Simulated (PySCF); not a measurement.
How methods differ on the ionisation energy of Fm³⁺

Fm³⁺ [Rn] 5f11 [5f5/2^6 5f7/2^5, M_J = 15/2] → Fm⁴⁺ [Rn] 5f10 [5f5/2^6 5f7/2^4, M_J = 8], as a difference of total energies. Computed with PySCF 2.14 in dyall-v2z (26s23p17d12f2g, 282 functions), with the two-component X2C-1e Hamiltonian. Correlated levels: [Kr] 4d10 4f14 frozen; the 180 highest virtual spinors dropped. "Screened" scales the spin-orbit matrix elements by Boettger's factors to mimic the two-electron term; Breit and QED terms are absent.

```tsv
method	ionisation energy (eV)
GHF (spin-free)	38.094
GMP2 (spin-free)	41.049
GHF (screened spin-orbit)	37.224
GMP2 (screened spin-orbit)	40.141
```

Q: How much does correlation contribute at GMP2 (screened spin-orbit)?

A: 40.141 − (37.224) = 2.917 eV, measured against GHF (screened spin-orbit).

The spin-free rows relax to the high-spin LS determinant and lack the spin-orbit shift.

The labels give the starting determinants; with spin-orbit coupling the two ends relaxed to ⟨J²⟩ = 63.76, ⟨L²⟩ = 43.94, ⟨S²⟩ = 4.11 and ⟨J²⟩ = 72.01, ⟨L²⟩ = 46.08, ⟨S²⟩ = 5.70.

For comparison: 39.3 ± 0.4 eV (semi-empirical (NIST evaluation); NIST Atomic Spectra Database, ionization energies).
